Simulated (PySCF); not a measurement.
PySCF input for Al(H)(F)2(OH2) (AlF2H3O), SMILES O.[AlH]([F])[F] (of its parts, which are bonded in the computed structure), neutral, multiplicity 1, C-PCM-PBE0/def2-SVP. The structure is a stationary point at B3LYP-D3(BJ)/def2-SVP.

```python
import numpy as np
from pyscf import gto, scf, dft
from pyscf.solvent import pcm

mol = gto.M(
    atom='''
    Al   -0.46025163   -0.36132852   -0.00000001
    H    -2.00923080   -0.59712745   -0.00000000
    F     0.41058095   -0.60596255    1.41987873
    F     0.41058095   -0.60596251   -1.41987874
    O    -0.05167954    1.58861504    0.00000003
    H     0.50774056    1.74640169    0.78084624
    H     0.50774056    1.74640172   -0.78084619
    ''',
    basis='def2-SVP',
    charge=0,
    spin=0,
    max_memory=1600,
    verbose=3,
)
mf = dft.RKS(mol, xc='pbe0').density_fit(auxbasis='def2-universal-jkfit')
mf.grids.level = 3
mf.conv_tol = 1e-9
mf.max_cycle = 100
mf.kernel()
res = {}
for name, eps in {'water': 78.355, 'n-hexane': 1.8819, 'acetonitrile': 35.688}.items():
    s = mf.PCM()
    s.with_solvent.method, s.with_solvent.eps, s.with_solvent.lebedev_order = 'C-PCM', eps, 29
    s.kernel(mf.make_rdm1())
    res[name] = (s.e_tot, eps, s.dip_moment(), s.mo_energy, s.converged)
    print(f'{name}: electrostatic solvation free energy {(s.e_tot - mf.e_tot) * 627.509474:.3f} kcal/mol')
```

Log of the run:

```
converged SCF energy = -518.639301983301

WARN: PCM is an experimental feature. It is still in testing.
Features and APIs may be changed in the future.

converged SCF energy = -518.661756764085
Dipole moment(X, Y, Z, Debye):  1.28169,  4.56408, -0.00000
water: electrostatic solvation free energy -14.091 kcal/mol

WARN: PCM is an experimental feature. It is still in testing.
Features and APIs may be changed in the future.

converged SCF energy = -518.649515826951
Dipole moment(X, Y, Z, Debye):  1.12687,  4.27501, -0.00000
n-hexane: electrostatic solvation free energy -6.409 kcal/mol

WARN: PCM is an experimental feature. It is still in testing.
Features and APIs may be changed in the future.

converged SCF energy = -518.661381233752
Dipole moment(X, Y, Z, Debye):  1.27663,  4.55509, -0.00000
acetonitrile: electrostatic solvation free energy -13.855 kcal/mol
```

The calculation finished and met its thresholds.

Cost: roughly 60 core-seconds.
